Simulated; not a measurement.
Species: Cn. Configuration: [Rn] 5f14 6d9 7s2 6f1 (a chosen configuration; the ground configuration is not known). Calculated with a radial shooting solver on a logarithmic mesh with Libxc functionals: scalar-relativistic Kohn-Sham, LDA (Slater exchange, Perdew-Zunger correlation), spin-polarised, spherical densities, finite nucleus; open shells are filled with parallel spins first (spin-orbit coupling, left out, can overturn this in heavy ions); Fermi nuclear charge, rms radius 6.07 fm (estimated from 0.836 A^(1/3) + 0.57 fm).

Unscreened Slater integrals over Kohn-Sham orbitals (eV). They are taken over the spin-up orbitals. Empty in this configuration: 7p.

\begin{tabular}{lr}
integral & value \\ \hline
F0(6f,6f) & 1.4452 \\
F2(6f,6f) & 0.85022 \\
F4(6f,6f) & 0.58205 \\
F6(6f,6f) & 0.43614 \\
F0(6f,7s) & 1.7562 \\
G3(6f,7s) & 0.0019676 \\
F0(6f,6d) & 1.7563 \\
F2(6f,6d) & 0.034856 \\
F4(6f,6d) & 0.0026743 \\
G1(6f,6d) & 0.0011787 \\
G3(6f,6d) & 0.00067254 \\
G5(6f,6d) & 0.00046027 \\
F0(6f,6p) & 1.7564 \\
F2(6f,6p) & 0.016404 \\
G2(6f,6p) & 0.00012162 \\
G4(6f,6p) & 8.3608e-05 \\
F0(6f,7p) & 1.7553 \\
F2(6f,7p) & 0.13936 \\
G2(6f,7p) & 0.014657 \\
G4(6f,7p) & 0.0093204 \\
F0(7s,7s) & 10.644 \\
F0(7s,6d) & 11.991 \\
G2(7s,6d) & 4.2098 \\
F0(7s,6p) & 12.917 \\
G1(7s,6p) & 1.4942 \\
F0(7s,7p) & 8.2775 \\
G1(7s,7p) & 4.0697 \\
F0(6d,6d) & 14.694 \\
F2(6d,6d) & 7.7788 \\
F4(6d,6d) & 5.2016 \\
F0(6d,6p) & 16.943 \\
F2(6d,6p) & 8.2684 \\
G1(6d,6p) & 9.2412 \\
G3(6d,6p) & 5.8235 \\
F0(6d,7p) & 8.7367 \\
F2(6d,7p) & 2.9792 \\
G1(6d,7p) & 1.4880 \\
G3(6d,7p) & 1.1464 \\
F0(6p,6p) & 21.051 \\
F2(6p,6p) & 11.535 \\
F0(6p,7p) & 9.0556 \\
F2(6p,7p) & 1.9986 \\
G0(6p,7p) & 0.29749 \\
G2(6p,7p) & 0.41337 \\
F0(7p,7p) & 7.1383 \\
F2(7p,7p) & 3.8757 \\
\end{tabular}

Derived for the open shells (J is the average intra-shell exchange parameter used in DFT+U). 6d: Racah B = F2/49 - 5 F4/441 = 0.09978 eV, C = 35 F4/441 = 0.4128 eV, C/B = 4.14, F4/F2 = 0.669, J = (F2 + F4)/14 = 0.9272 eV. 6f: F4/F2 = 0.685, F6/F2 = 0.513, J = (286 F2 + 195 F4 + 250 F6)/6435 = 0.07237 eV.

Run time: the calculation behind this took 0.41 s (wall time) on one thread of Arm Neoverse V2. The host was shared, so the time is rough.
